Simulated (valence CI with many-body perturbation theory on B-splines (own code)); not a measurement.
## Fl XXXII: calculated level list

Method: configuration interaction combined with many-body perturbation theory (CI+MBPT): five valence electrons over a frozen Dirac-Fock core [Xe] 4f14 5d10, radial functions for each j: 7 s, 7 p, 7 d, 7 f, 4 g, 2 h, with the one-electron correlation potential Σ1, the two-electron term Σ2, the three-electron term Σ3, Breit, model QED; selected CI, second order for the rest, scaled by the run's own slope (own B-spline code, finite nucleus).

No measured spectrum was set against this ion. As an estimate, large intervals hold to a few tenths of a per cent, small ones and those within an open d or f shell to about a per cent. Among the levels kept, up to 1100 cm⁻¹ of a level comes from second order outside the variational space, and about a tenth of that is noise between levels of different J, which matters for small intervals. The start configuration was taken from a lighter ion of the sequence.

Levels 1 to 45 of 211, with energies above the lowest level, (5f5/2^5) J=5/2. "Leading %" is the weight of the configuration and term that name the level; weights of strongly mixed levels are sums over their largest components and can fall short. In the jj column 3d3/2^4 stands for four electrons in 3d with j = 3/2. Lifetimes count E1, E2, E3, M1 and M2 decay at the calculated energies, and are blank where another channel may lead or the interval is too uncertain; long ones can be off by a factor of two.

```tsv
No.	Configuration	Term	J	E (cm⁻¹)	Leading %	g	Lifetime	Leading jj
1	5f5	4G°	5/2	0.0	35	0.738		5f5/2^5 (94 %)
2	5f4 6s	6I	7/2	54556	48	0.600	1.29 ms	5f5/2^4 6s (89 %)
3	5f5	6H°	7/2	59686	43	0.968	115 μs	5f5/2^4 5f7/2 (95 %)
4	5f5	6H°	5/2	65017	32	0.917	134 μs	5f5/2^4 5f7/2 (92 %)
5	5f5	4F°	3/2	68366	36	0.848	223 μs	5f5/2^4 5f7/2 (96 %)
6	5f4 6s	6I	9/2	68691	24	0.937	10.5 ms	5f5/2^4 6s (90 %)
7	5f5	6F°	1/2	75496	40	-0.110	45.6 ms	5f5/2^4 5f7/2 (91 %)
8	5f4 6s	4F	3/2	80379	42	0.581	17.7 μs	5f5/2^4 6s (95 %)
9	5f5	6H°	9/2	81756	27	1.009	3.06 ms	5f5/2^4 5f7/2 (87 %)
10	5f5	2L°	15/2	82097	28	0.993		5f5/2^4 5f7/2 (97 %)
11	5f4 6s	4F	5/2	85539	23	1.148	25.7 μs	5f5/2^4 6s (94 %)
12	5f5	4I°	11/2	87883	21	1.007	57.6 ms	5f5/2^4 5f7/2 (91 %)
13	5f5	4L°	13/2	91161	21	0.998	129 ms	5f5/2^4 5f7/2 (91 %)
14	5f5	6F°	7/2	93946	21	1.092	872 μs	5f5/2^4 5f7/2 (79 %)
15	5f5	4G°	9/2	104240	17	1.099	1.04 ms	5f5/2^4 5f7/2 (82 %)
16	5f5	4P°	5/2	110610	19	1.276	432 μs	5f5/2^4 5f7/2 (83 %)
17	5f5	4G°	11/2	115930	24	1.121	3.95 ms	5f5/2^4 5f7/2 (81 %)
18	5f5	4P°	3/2	119610	27	1.538	2.38 ms	5f5/2^4 5f7/2 (91 %)
19	5f4 6s	6I	11/2	122420	60	1.043	129 μs	5f5/2^3 5f7/2 6s (90 %)
20	5f4 6s	6I	9/2	123490	53	0.921	82.9 μs	5f5/2^3 5f7/2 6s (84 %)
21	5f4 6s	4P	1/2	128790	45	2.431	2.20 ms	5f5/2^4 6s (90 %)
22	5f4 6s	6F	1/2	130980	65	-0.363	179 μs	5f5/2^3 5f7/2 6s (95 %)
23	5f4 6s	4G	7/2	133320	26	0.930	48.2 μs	5f5/2^3 5f7/2 6s (89 %)
24	5f5	6H°	9/2	134850	32	1.011	54.8 μs	5f5/2^3 5f7/2^2 (86 %)
25	5f4 6s	6F	3/2	137120	36	0.766	10.5 μs	5f5/2^3 5f7/2 6s (95 %)
26	5f5	6F°	5/2	137380	32	0.911	43.6 μs	5f5/2^3 5f7/2^2 (92 %)
27	5f4 6s	6G	5/2	140170	40	0.897	35.4 μs	5f5/2^3 5f7/2 6s (96 %)
28	5f4 6s	4K	13/2	140230	34	1.030	203 μs	5f5/2^3 5f7/2 6s (87 %)
29	5f5	4F°	3/2	142690	48	0.748	63.9 μs	5f5/2^3 5f7/2^2 (94 %)
30	5f5	6H°	11/2	143530	42	1.042	114 μs	5f5/2^3 5f7/2^2 (85 %)
31	5f5	4M°	15/2	143640	34	1.066	130 μs	5f5/2^3 5f7/2^2 (96 %)
32	5f4 6s	4I	9/2	144480	42	1.010	55.5 μs	5f5/2^3 5f7/2 6s (98 %)
33	5f5	2G°	7/2	145000	23	1.034	66.9 μs	5f5/2^3 5f7/2^2 (82 %)
34	5f5	2P°	1/2	145760	53	0.233	65.3 μs	5f5/2^3 5f7/2^2 (90 %)
35	5f4 6s	4K	15/2	146460	30	1.033	148 μs	5f5/2^3 5f7/2 6s (92 %)
36	5f4 6s	6F	7/2	146620	34	1.276	21.8 μs	5f5/2^3 5f7/2 6s (93 %)
37	5f5	6H°	13/2	147010	33	1.054	143 μs	5f5/2^3 5f7/2^2 (89 %)
38	5f4 6s	4P	5/2	148940	26	1.427	36.9 μs	5f5/2^3 5f7/2 6s (93 %)
39	5f4 6s	4K	11/2	149150	45	0.899	49.8 μs	5f5/2^3 5f7/2 6s (94 %)
40	5f3 6s2	4I°	9/2	150220	53	0.838	149 μs	5f5/2^3 6s^2 (87 %)
41	5f5	4M°	17/2	151580	53	1.020	164 μs	5f5/2^3 5f7/2^2 (99 %)
42	5f4 6s	2L	17/2	153550	27	1.079	1.83 ms	5f5/2^3 5f7/2 6s (93 %)
43	5f5	4G°	7/2	154550	22	1.143	101 μs	5f5/2^3 5f7/2^2 (61 %)
44	5f5	2D°	5/2	155320	17	1.141	38.7 μs	5f5/2^3 5f7/2^2 (81 %)
45	5f4 6s	4L	13/2	157050	35	0.942	40.9 μs	5f5/2^3 5f7/2 6s (92 %)
```

Where two levels of one J and parity lie close, their mixing, g and order are uncertain.

The ionisation energy to 5f4 5I_4 of the next ion comes out as 891.42 eV. All 211 levels together are meant to be complete up to 267090 cm⁻¹.

The run behind this needed 20 min of wall time on one thread of Intel Xeon at 2.3 GHz. The host was shared with other jobs, which can slow a run.
